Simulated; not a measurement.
Series ZrCl3X: binding per atom (eV) at several levels, gas phase, relaxed structures. Core potentials for Zr in the def2 sets, no spin–orbit coupling. Binding counts from free atoms in the multiplicity of their measured ground term, without zero-point energy. Names give formal oxidation states. A dash marks a value that wasn't run or was left out as unsound. The structures are stationary points that may keep the symmetry of their start.

```tsv
species	state	geometry	LDA (SPW92)/def2-TZVP	PBE0-D4/def2-SVP	PBE0-D4/def2-TZVP	PBE0-D4/def2-TZVPD
ZrFCl3 (ZrCl3F)	singlet	PBE0-D4/def2-SVP	5.07	4.50	4.42	4.42
ZrBrCl3	singlet	PBE0-D4/def2-SVP	4.56	4.07	4.01	–
ZrHCl3	singlet	r2SCAN-D4/def2-SVP	4.22	3.78	3.73	3.73
Zr(OH)Cl3 (ZrCl3OH)	singlet	PBE-D4/def2-SVP	4.91	4.33	4.26	4.26
Zr(NH2)Cl3 (ZrNCl3H2)	singlet	PBE-D4/def2-SVP	4.55	4.03	3.98	3.98
ZrMeCl3 (CH3Cl3Zr)	singlet	PBE-D4/def2-SVP	4.52	4.06	4.01	4.01
```

Run times: 46 timed runs behind this (inputs of 5 to 8 atoms) needed 0.8 to 49 s of wall time each (median 6.3 s), on 2 to 4 threads of Arm Neoverse V1 or Arm Neoverse V2. The hosts were shared, so the times are rough. The program was a development build.
